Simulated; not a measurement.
Reaction (formal exchange of groups at a Ge–H bond): `[NH2][GeH]([OH])[F]` + `CC(N)N` → `[NH2][Ge]([NH2])([OH])[F]` + `CCN`

Calculated with an electronic-structure code (gas phase, PBE0-D4/def2-TZVP geometries, no zero-point term in ΔE). CCSD(T)/CBS is the MP2 limit (def2-TZVPP, def2-QZVPP) plus CCSD(T) − MP2 in def2-TZVPP, frozen cores. Functionals use def2-TZVPP. For Ge outer-core shells are correlated without core-valence functions, which leaves a few kJ/mol of doubt a bond. Scalar relativity is left out up to krypton. Each species was taken in one conformer, which may not be the lowest.

| level | ΔE (kcal/mol) | difference from CCSD(T)/CBS |
| --- | --- | --- |
| B97M-V | -16.5 | 1.7 |
| PBE-QIDH | -18.1 | 0.1 |
| r2SCAN | -17.6 | 0.6 |
| r2SCANh | -17.8 | 0.4 |
| RPA@PBE/def2-TZVPP | -17.5 | 0.7 |
| MP2/def2-SVP | -16.2 | 2.0 |
| SCS-MP2/def2-TZVPP | -18.8 | -0.6 |
| CCSD(T)/def2-TZVPP | -18.4 | -0.2 |
| HF/def2-QZVPP | -18.9 | -0.7 |
| SCS-MP2/def2-QZVPP | -18.6 | -0.4 |
| CCSD(T)/CBS | -18.2 | 0 |

Largest T1 diagnostic among the species: 0.012.

At CCSD(T), def2-SVP lies +3.0 kcal/mol from the extrapolated value and def2-TZVPP −0.2 kcal/mol. From PBE to PBE0 (25 % exact exchange), in def2-TZVPP and without D4, ΔE moves by −0.7 kcal/mol. Leaving LDA and LC-ωPBE aside and taking each functional with its dispersion term where it has one, the values, not all of them listed here, spread over 2.2 kcal/mol, from BHLYP-D4 to revPBE-D4. LDA lies +2.1 kcal/mol from PBE without D4.

CCSD(T)/CBS has its own doubt, a few kJ/mol and more with outer-core shells, so smaller differences from it don't rank the levels.

Wall-clock times of runs on species here (8 to 12 atoms): revPBE-D4/def2-TZVPP single point (4 runs), 0.9 to 3.1 s each; PBE0-D4/def2-TZVPP single point (4 runs), 1.2 to 3.9 s each; MP2/def2-QZVPP single point (4 runs), 8.5 to 32 s each; CCSD(T)/def2-TZVPP single point (4 runs), 19 s to 4.6 min each. They ran on 2 to 4 threads of various Arm Neoverse and Intel Xeon processors (where recorded). Some hosts were shared, so the times are rough. The program was a development build.
